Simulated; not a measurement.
All-electron atom: Lr3+ in [Rn] 5f14.

Method: scalar-relativistic Kohn-Sham, AM05, spin-polarised, spherical densities, point nucleus; computed with a radial shooting solver on a logarithmic mesh with Libxc functionals.

Energy parts (eV):
part                       energy
total                 -1021266.13
kinetic                1279286.03
electron-nucleus      -2655896.08
Hartree                 370732.87
exchange-correlation    -15388.94

Orbitals (lengths in bohr, moments of r in powers of bohr; <r^-3> diverges for s and p1/2):
orbital  occ.  eigenvalue (eV)  <r^-3>      <r^2>   <1/r>
1s          2        -154272.1       -  0.0001857   154.7
2s          2        -30207.00       -   0.002734   36.45
2p          6        -23846.34   78190   0.002642   27.98
3s          2        -7907.919       -    0.01762   13.21
3p          6        -6189.026   19850    0.02001   10.89
3d         10        -4972.389    1955    0.01686   9.950
4s          2        -2159.582       -    0.07952   5.787
4p          6        -1602.054    5536    0.09670   4.886
4d         10        -1138.600   507.4     0.1043   4.400
4f         14        -678.7000   117.9    0.09727   4.059
5s          2        -525.5873       -     0.3189   2.699
5p          6        -344.9189    1473     0.4182   2.262
5d         10        -183.7356   114.2     0.5599   1.904
6s          2         -97.1594       -      1.523   1.143
6p          6         -55.4963   224.5      2.469  0.8708
5f         14         -37.5893   14.84      1.166   1.352

The highest occupied level is 5f at -37.589 eV. The density falls to 0.001 e/bohr^3 at r = 3.20 bohr. Summed over all electrons, <r^2> = 46.42 bohr^2, which gives a Langevin (diamagnetic) susceptibility term of -36.8 x 10^-6 cm^3/mol. For comparison, the ionisation energy in NIST's Atomic Spectra Database is 43.6 eV (semi-empirical). In exact Kohn-Sham theory the highest level is minus the ionisation energy, but local and semilocal functionals leave it too shallow, through self-interaction and a potential that decays too fast; potentials with the right tail come closer.

Beside tabulated values, note that scalar-relativistic runs lack spin-orbit coupling.

Cost: the run behind this took 0.51 s of wall time on one thread (processor not recorded).
